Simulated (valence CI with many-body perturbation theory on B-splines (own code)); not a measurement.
E1 line list for Mt¹⁰¹⁺

Level of theory: valence CI with perturbative core correlation (CI+MBPT): six valence electrons over a frozen Dirac-Fock core [He], a basis of 9 s, 9 p, 8 d, 6 f, 3 g, 1 h functions for each j, with the one-electron correlation potential Σ1 (screened to all orders), the two-electron term Σ2, the three-electron term Σ3, Breit, model QED; selected single and double excitations, second order for the rest, scaled by the run's own slope (own B-spline code, finite nucleus).

No measured spectrum was set against this ion. As an estimate, large intervals hold to a few tenths of a per cent, small ones and those within an open d or f shell to about a per cent. Among the levels kept, up to 4300 cm⁻¹ of a level comes from second order outside the variational space, and about a tenth of that is noise between levels of different J, which matters for small intervals.

Lines 151 to 200 of 264 in falling wavelength, among levels below 28740 eV, chosen from the strongest by gf and those to the six lowest levels. Wavelengths and rates use the calculated energies. Electric multipoles are in the length gauge with retardation, E1 and E2 with the static RPA response of the core. Weak lines are less certain than strong ones. Lines between different terms over intervals too small for the method are left out, as are lines whose strength nearly cancels.

Levels are named by their leading jj configuration (3d3/2^4 stands for four electrons in 3d with j = 3/2), which in mixed levels can hold well under half, so a name can repeat and another be missing. Letters in brackets count levels of one name in rising energy.

```
λ vac (nm)                               Upper                       Lower   A (s⁻¹)  S (a.u.)
    0.1160      (2s^2 2p1/2^2 2p3/2 3p3/2) J=1    (2s 2p1/2^2 2p3/2^3) J=2  1.04e+11  2.41e-07
    0.1154      (2s^2 2p1/2^2 2p3/2 3p3/2) J=2    (2s 2p1/2^2 2p3/2^3) J=2  3.35e+10  1.27e-07
    0.1068      (2s^2 2p1/2^2 2p3/2 3d3/2) J=2    (2s^2 2p1/2 2p3/2^3) J=2  2.12e+09  6.36e-09
    0.1067      (2s^2 2p1/2^2 2p3/2 3d3/2) J=2    (2s^2 2p1/2 2p3/2^3) J=1  1.79e+10  5.38e-08
    0.1066      (2s^2 2p1/2^2 2p3/2 3d3/2) J=1    (2s^2 2p1/2 2p3/2^3) J=2  2.09e+10  3.75e-08
    0.1065      (2s^2 2p1/2^2 2p3/2 3d3/2) J=1    (2s^2 2p1/2 2p3/2^3) J=1  1.64e+09  2.94e-09
    0.1064      (2s^2 2p1/2^2 2p3/2 3d3/2) J=0    (2s^2 2p1/2 2p3/2^3) J=1  1.11e+10  6.58e-09
    0.1018      (2s^2 2p1/2^2 2p3/2 3d5/2) J=2    (2s^2 2p1/2 2p3/2^3) J=2  1.51e+09  3.95e-09
    0.1017      (2s^2 2p1/2^2 2p3/2 3d5/2) J=3    (2s^2 2p1/2 2p3/2^3) J=2  2.06e+09  7.47e-09
    0.1014      (2s^2 2p1/2^2 2p3/2 3d5/2) J=1    (2s^2 2p1/2 2p3/2^3) J=2  1.62e+09  2.51e-09
    0.1013      (2s^2 2p1/2^2 2p3/2 3d5/2) J=1    (2s^2 2p1/2 2p3/2^3) J=1  3.51e+09  5.41e-09
   0.07368      (2s^2 2p1/2^2 2p3/2 4p1/2) J=1    (2s 2p1/2^2 2p3/2^3) J=1  2.20e+11  1.30e-07
   0.07367      (2s^2 2p1/2^2 2p3/2 4p1/2) J=2    (2s 2p1/2^2 2p3/2^3) J=1  4.32e+09  4.26e-09
   0.07300      (2s^2 2p1/2^2 2p3/2 4p1/2) J=1    (2s 2p1/2^2 2p3/2^3) J=2  1.09e+10  6.28e-09
   0.07299      (2s^2 2p1/2^2 2p3/2 4p1/2) J=2    (2s 2p1/2^2 2p3/2^3) J=2  1.33e+11  1.27e-07
   0.07170  (2s^2 2p1/2 2p3/2^2 3p1/2) J=1 [a]    (2s 2p1/2^2 2p3/2^3) J=1  5.05e+11  2.75e-07
   0.07169  (2s^2 2p1/2 2p3/2^2 3p1/2) J=2 [a]    (2s 2p1/2^2 2p3/2^3) J=1  1.89e+10  1.72e-08
   0.07122  (2s^2 2p1/2 2p3/2^2 3p1/2) J=2 [b]    (2s 2p1/2^2 2p3/2^3) J=1  4.70e+12  4.19e-06
   0.07121  (2s^2 2p1/2 2p3/2^2 3p1/2) J=1 [b]    (2s 2p1/2^2 2p3/2^3) J=1  1.66e+11  8.89e-08
   0.07106  (2s^2 2p1/2 2p3/2^2 3p1/2) J=1 [a]    (2s 2p1/2^2 2p3/2^3) J=2  2.85e+09  1.51e-09
   0.07104  (2s^2 2p1/2 2p3/2^2 3p1/2) J=2 [a]    (2s 2p1/2^2 2p3/2^3) J=2  3.66e+11  3.24e-07
   0.07102      (2s^2 2p1/2 2p3/2^2 3p1/2) J=3    (2s 2p1/2^2 2p3/2^3) J=2  2.87e+11  3.56e-07
   0.07076      (2s^2 2p1/2 2p3/2^2 3p1/2) J=0    (2s 2p1/2^2 2p3/2^3) J=1  8.64e+12  1.51e-06
   0.07058  (2s^2 2p1/2 2p3/2^2 3p1/2) J=2 [b]    (2s 2p1/2^2 2p3/2^3) J=2  7.81e+12  6.77e-06
   0.07057  (2s^2 2p1/2 2p3/2^2 3p1/2) J=1 [b]    (2s 2p1/2^2 2p3/2^3) J=2  2.73e+11  1.42e-07
   0.07036         (2s^2 2p1/2^2 2p3/2 4s) J=2    (2s^2 2p1/2 2p3/2^3) J=2  2.23e+11  1.92e-07
   0.07034         (2s^2 2p1/2^2 2p3/2 4s) J=1    (2s^2 2p1/2 2p3/2^3) J=2  5.16e+09  2.66e-09
   0.07030         (2s^2 2p1/2^2 2p3/2 4s) J=1    (2s^2 2p1/2 2p3/2^3) J=1  6.54e+11  3.36e-07
   0.06976     (2s 2p1/2^2 2p3/2^2 3s) J=2 [a]    (2s 2p1/2^2 2p3/2^3) J=1  1.73e+14  1.45e-04
   0.06938         (2s 2p1/2^2 2p3/2^2 3s) J=3    (2s 2p1/2^2 2p3/2^3) J=2  3.09e+14  3.57e-04
   0.06936         (2s^2 2p1/2^2 2p3/2 3s) J=1  (2s^2 2p1/2^2 2p3/2^2) J=0  6.16e+14  3.04e-04
   0.06922     (2s 2p1/2^2 2p3/2^2 3s) J=1 [a]    (2s 2p1/2^2 2p3/2^3) J=1  3.80e+12  1.87e-06
   0.06916     (2s 2p1/2^2 2p3/2^2 3s) J=1 [b]    (2s 2p1/2^2 2p3/2^3) J=1  1.59e+15  7.78e-04
   0.06916     (2s 2p1/2^2 2p3/2^2 3s) J=2 [a]    (2s 2p1/2^2 2p3/2^3) J=2  1.64e+15  1.34e-03
   0.06908     (2s 2p1/2^2 2p3/2^2 3s) J=2 [b]    (2s 2p1/2^2 2p3/2^3) J=1  2.60e+14  2.11e-04
   0.06904     (2s^2 2p1/2 2p3/2^2 3s) J=2 [a]    (2s^2 2p1/2 2p3/2^3) J=2  6.08e+13  4.94e-05
   0.06899     (2s^2 2p1/2 2p3/2^2 3s) J=2 [a]    (2s^2 2p1/2 2p3/2^3) J=1  2.57e+14  2.08e-04
   0.06898         (2s^2 2p1/2 2p3/2^2 3s) J=3    (2s^2 2p1/2 2p3/2^3) J=2  3.11e+14  3.53e-04
   0.06898         (2s^2 2p1/2^2 2p3/2 3s) J=2  (2s^2 2p1/2^2 2p3/2^2) J=2  9.27e+14  7.51e-04
   0.06897         (2s 2p1/2^2 2p3/2^2 3s) J=0    (2s 2p1/2^2 2p3/2^3) J=1  4.92e+14  7.96e-05
   0.06897      (2s^2 2p1/2^2 2p3/2 4p3/2) J=1    (2s 2p1/2^2 2p3/2^3) J=1  1.18e+14  5.74e-05
   0.06895     (2s^2 2p1/2 2p3/2^2 3s) J=1 [a]    (2s^2 2p1/2 2p3/2^3) J=2  3.12e+14  1.52e-04
   0.06893      (2s^2 2p1/2^2 2p3/2 4p3/2) J=2    (2s 2p1/2^2 2p3/2^3) J=1  1.79e+13  1.45e-05
   0.06892         (2s^2 2p1/2^2 2p3/2 3s) J=1  (2s^2 2p1/2^2 2p3/2^2) J=2  1.54e+15  7.46e-04
   0.06891     (2s^2 2p1/2 2p3/2^2 3s) J=1 [a]    (2s^2 2p1/2 2p3/2^3) J=1  1.55e+15  7.52e-04
   0.06891     (2s^2 2p1/2 2p3/2^2 3s) J=2 [b]    (2s^2 2p1/2 2p3/2^3) J=2  1.65e+15  1.33e-03
   0.06887     (2s^2 2p1/2 2p3/2^2 3s) J=2 [b]    (2s^2 2p1/2 2p3/2^3) J=1  2.12e+14  1.71e-04
   0.06881      (2s^2 2p1/2^2 2p3/2 4p3/2) J=0    (2s 2p1/2^2 2p3/2^3) J=1  4.12e+14  6.62e-05
   0.06862     (2s 2p1/2^2 2p3/2^2 3s) J=1 [a]    (2s 2p1/2^2 2p3/2^3) J=2  9.18e+14  4.39e-04
   0.06857     (2s 2p1/2^2 2p3/2^2 3s) J=1 [b]    (2s 2p1/2^2 2p3/2^3) J=2  5.42e+13  2.59e-05
```

Time and hardware: the calculation behind this took 5 min of wall time on one thread of Intel Xeon at 2.3 GHz. The host was shared with other jobs.
